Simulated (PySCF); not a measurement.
## Static response to an electric field

Compound: C₅H₅NO.
Structure used (PBE0-D3(BJ)/def2-SVP), in Å, numbered top down from 1:
```
atom  x, y, z in Å
C1     2.7640   -0.3277    1.1135
C2     2.0691   -0.6702    0.1759
C3     1.2251   -1.0527   -0.8976
C4    -0.0677   -0.6686   -0.9750
N5    -0.6868    0.1242   -0.0362
C6    -2.0044    0.4995   -0.1176
O7    -2.7545    0.1778   -1.0032
H8     3.3939   -0.0375    1.9340
H9     1.6358   -1.6807   -1.6915
H10   -0.7188   -0.9653   -1.7993
H11   -0.1328    0.4419    0.7540
H12   -2.3064    1.1446    0.7396
```

Level: PBE0/def2-SVPD (PySCF), static field, nuclei fixed, core orbitals frozen in the response. The polarisability tensor in these axes (au):

```
x   114.78 -10.98  20.44
y   -10.98  52.88   9.26
z    20.44   9.26  69.32
```

Task: What are the eigenvalues, a third of the trace, and Δα (Δα² = ½Σ(αi − αj)² over the three pairs)?

Result: Principal values 43.48, 70.17 and 123.33 au; mean 78.99 au = 11.71 Å³ = 13.02 × 10⁻⁴⁰ C²·m²/J; Δα = 70.40 au (89 % of the mean).

Task: What is the dipole moment, and where does it point?

Result: (1.94, 0.63, 1.97) D, 2.83 D in size, pointing from the negative to the positive side. Measured along this direction, the outermost atoms are O7 at the negative end and H8 at the positive end.

Task: Sum over states: ᾱ = Σ f/ω², ω in Eh. What share falls to these 6 lowest TDDFT singlets (eV, f)? 4.88, 0.5181; 5.06, 0.0008; 5.44, 0.0003; 5.61, 0.0010; 6.06, 0.0056; 6.34, 0.0079.

Result: They add up to 16.43 au, 20.8 % of the 78.99 au; the largest single term is 16.12 au, from the state at 4.88 eV. Terms in order: 16.12, 0.02, 0.01, 0.02, 0.11, 0.15 au. Higher excitations give the rest. The strengths listed sum to 0.534.

Task: What are the principal values of the traceless quadrupole moment, Θ = ½Σq(3rr − r²1), about the centre of nuclear charge?

Result: -11.07, -1.88, 12.95 D·Å. The values depend on the origin, since the dipole doesn't vanish. The electronic extent ⟨r²⟩ about the same centre is 950 bohr², a root-mean-square distance of 2.31 Å for the 50 electrons.

Task: How large is μ²/3kT at 500 K beside α?

Result: In Gaussian units μ²/3kT = 38.81 Å³ against 11.71 Å³, a ratio of 3.32; the Debye molar polarisation (4π/3)N_A(α + μ²/3kT) is 127.4 cm³/mol, leaving out the vibrational part.

The structure is a single PBE0-D3(BJ)/def2-SVP conformer in the gas phase; no vibrational or solvent corrections.

Run time: the TDDFT PBE0/def2-SVPD run behind this (12 atoms in its input) took 22 s (wall time) on one thread of Intel Xeon Platinum 8488C, with a peak memory of 0.76 GiB. The host was shared, so the time is rough.
